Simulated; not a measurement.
Species: Bh VIII. Configuration: [Hg] 5f14 6p5.5 6f0.5 (fractional occupations, a model configuration).

All-electron calculation, scalar-relativistic Kohn-Sham, PBE, spin-unpolarised, spherical densities, finite nucleus; Fermi nuclear charge, rms radius 5.97 fm (estimated from 0.836 A^(1/3) + 0.57 fm). Program: a radial shooting solver on a logarithmic mesh with Libxc functionals.

Energy parts (eV):
total: -1128408.58
kinetic: 1439234.07
electron-nucleus: -2949625.23
Hartree: 398910.40
exchange-correlation: -16927.83

Orbitals (lengths in bohr, moments of r in powers of bohr):
orbital  occ.  eigenvalue (eV)      <r>
1s          2        -169956.4  0.01069
2s          2        -33908.96  0.04483
2p          6        -26302.95  0.04412
3s          2        -9031.408   0.1165
3p          6        -6986.672   0.1247
3d         10        -5619.892   0.1146
4s          2        -2571.703   0.2489
4p          6        -1908.534   0.2757
4d         10        -1387.704   0.2846
4f         14        -885.6392   0.2719
5s          2        -698.7128   0.4965
5p          6        -481.3498   0.5695
5d         10        -296.3654   0.6483
6s          2        -186.7100    1.036
6p        5.5        -130.1323    1.263
5f         14        -126.2969   0.8140
6d          0         -82.6449    1.625
7s          0         -75.5187    2.109
6f        0.5         -47.0488    2.441

The highest occupied level is 6f at -47.049 eV. The configuration is held as typed, so some empty levels lie below it. The electron density at the nucleus is 2.567e+07 e/bohr^3 (large components only). The density falls to 0.001 e/bohr^3 at r = 3.25 bohr. Summed over all electrons, <r^2> = 36.91 bohr^2, which gives a Langevin (diamagnetic) susceptibility term of -29.2 x 10^-6 cm^3/mol.

Timing: the run behind this took 0.19 s of wall time on one thread (processor not recorded).
